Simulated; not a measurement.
`C[AsH]C[SiH3]` + H₂ → `C[AsH]C` + SiH₄ at 500 K and 1 bar (hydrogenolysis of a C–Si bond).

Calculated with an electronic-structure code (gas phase, PBE0-D4/def2-TZVP geometries, no zero-point term in ΔE). CCSD(T)/CBS is the MP2 limit (def2-TZVPP, def2-QZVPP) plus CCSD(T) − MP2 in def2-TZVPP, frozen cores. This one scheme is used for every species. For As outer-core shells are correlated without core-valence functions, which leaves a few kJ/mol of doubt a bond. Scalar relativity is left out up to krypton. One conformer a species, not always the lowest.

```
        species  CCSD(T)/CBS energy (Eh)  H − E (kJ/mol)  S (J/(mol·K))
`C[AsH]C[SiH3]`              -2605.60300           307.1          443.5
             H₂                 -1.17544            41.0          145.5
      `C[AsH]C`              -2315.32263           252.6          361.5
           SiH₄               -291.46306           102.4          230.9
```

H − E and S are ideal-gas, rigid-rotor, harmonic terms from PBE0-D4/def2-TZVP, for one conformer and one mirror image of each species. For small species the MP2-based limit differs from directly extrapolated CCSD(T) by up to some mEh (0.8 for H₂); such offsets cancel only in part. 1 Eh = 2625.50 kJ/mol, R = 8.31446 J/(mol·K).

By hand: ΔE, ΔH, ΔS and ΔG.

ΔE = (-2315.32263) + (-291.46306) − (-2605.60300) − (-1.17544) = -0.00725 Eh = -19.0 kJ/mol. Δ(H − E) = 252.6 + 102.4 − 307.1 − 41.0 = 6.9, so ΔH = -12.1 kJ/mol. ΔS = 361.5 + 230.9 − 443.5 − 145.5 = 3.4 J/(mol·K). ΔG = -12.1 − 500 × (3.4)/1000 = -13.8 kJ/mol.

By hand: the equilibrium constant, and the temperature at which ΔG would vanish if ΔH and ΔS stayed fixed.

log₁₀ K = −ΔG/(RT ln 10) = 1.4. ΔH and −TΔS have one sign here, so there is no such temperature.

The number of gas molecules stays the same, so ΔS is small and ΔH decides. A doubt of 5 kJ/mol in ΔE shifts log₁₀ K by 0.5 here. Other conformers and mirror images would add mixing entropy, several J/(mol·K) or more a flexible species. Modes under 60 cm⁻¹, often nearly free rotors, make the harmonic entropy too high. These are equilibria of isolated gas molecules and say nothing of rates. Largest T1 diagnostic: 0.011 (customary marks: 0.02 for closed shells, 0.045 for open ones).

ΔS is within the doubt of such terms, so its sign, and with it that verdict, could turn.

Wall-clock times of runs on species here (2 to 13 atoms): PBE0-D4/def2-TZVPP single point (4 runs), 0.05 to 6 s each on 2 to 4 threads; CCSD(T)/def2-QZVPP single point (2 runs), 0.15 to 12 s each on 2 threads; PBE0-D4/def2-TZVP relaxation (4 runs), 0.15 to 64 s each on 2 to 4 threads; MP2/def2-QZVPP single point (2 runs), 28 to 35 s each on 2 to 4 threads; CCSD(T)/def2-TZVPP single point (4 runs), 0.1 s to 4.1 min each on 2 to 4 threads; PBE0-D4/def2-TZVP vibrational analysis (4 runs), 0.15 s to 3.7 min each on 2 to 4 threads. The processor was virtual AMD Turin (where recorded). Some hosts were shared, and the program was a development build.
